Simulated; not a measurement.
Species: Bh15+. Configuration: [Rn] 5f6. Method: scalar-relativistic Kohn-Sham, SCAN, spin-polarised, spherical densities, finite nucleus; open shells are filled with parallel spins first (spin-orbit coupling, left out, can overturn this in heavy ions); meta-GGA in the generalised Kohn-Sham scheme; Fermi nuclear charge, rms radius 5.97 fm (estimated from 0.836 A^(1/3) + 0.57 fm); computed with a radial shooting solver on a logarithmic mesh with Libxc functionals.

Normalised radial functions P(r) = r R(r), r in bohr:

r            5d up    6s up  6s down
0.0004698   0.0000   0.0932   0.0923
0.0007237   0.0000   0.1187   0.1176
0.001106    0.0001   0.1468   0.1454
0.001703    0.0003   0.1756   0.1740
0.002624    0.0008   0.1976   0.1958
0.004009    0.0024   0.1998   0.1980
0.006176    0.0073   0.1617   0.1602
0.009513    0.0214   0.0604   0.0599
0.01454     0.0586  -0.1018  -0.1009
0.02239     0.1496  -0.2626  -0.2602
0.03449     0.3304  -0.2455  -0.2432
0.0527      0.5659   0.0769   0.0763
0.08118     0.6093   0.4013   0.3976
0.125       0.0373   0.0206   0.0204
0.1911     -0.8070  -0.5507  -0.5457
0.2943     -0.4418   0.1985   0.1963
0.4533      1.1091   0.6820   0.6759
0.6927      1.3808  -0.7626  -0.7623
1.067       0.4595  -1.1712  -1.1701
1.644       0.0388  -0.2977  -0.3074
2.511       0.0005  -0.0130  -0.0137
3.869       0.0000  0.0000  0.0000

5d up: eigenvalue -516.66 eV, 2 radial nodes at r = 0.127, 0.335 bohr, <r> = 0.623 bohr, 90 % of the charge inside 0.892 bohr. 6s up: eigenvalue -369.79 eV, 5 radial nodes at r = 0.0113, 0.0488, 0.127, 0.274, 0.569 bohr, <r> = 0.947 bohr, 90 % of the charge inside 1.31 bohr. 6s down: eigenvalue -368.28 eV, 5 radial nodes at r = 0.0113, 0.0488, 0.127, 0.274, 0.569 bohr, <r> = 0.952 bohr, 90 % of the charge inside 1.32 bohr.

Empty levels of this run are not shown, since the potential may be unsettled where no density lies.

Run time: the calculation behind this took 0.37 s of wall time on one thread (processor not recorded).
